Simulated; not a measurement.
Method: scalar-relativistic Kohn-Sham, LB94 model potential, spin-polarised, spherical densities, finite nucleus; open shells are filled with parallel spins first (spin-orbit coupling, left out, can overturn this in heavy ions); Fermi nuclear charge, rms radius of each element as measured or else 0.836 A^(1/3) + 0.57 fm; computed with a radial shooting solver on a logarithmic mesh with Libxc functionals. Response by self-consistent Sternheimer equations with the Hartree and adiabatic LDA kernel, the relativistic mass of each level held fixed and spin-orbit coupling left out. For heavy and open-shell atoms this level of theory can miss by tens of per cent. Estimate the static dipole polarisabilities of Ru+ ([Kr] 4d7) and Ni+ ([Ar] 3d9) and the C6 coefficients of the three pairs.

Answer. alpha = 13.94 and 6.576 bohr^3; C6 = 88.31 (Ru+-Ru+), 44.20 (Ru+-Ni+), 22.30 (Ni+-Ni+) hartree bohr^6.

Run times: of two timed runs behind this, the shorter took 0.93 s of wall time and the longer 3.1 s, on one thread (processor not recorded).
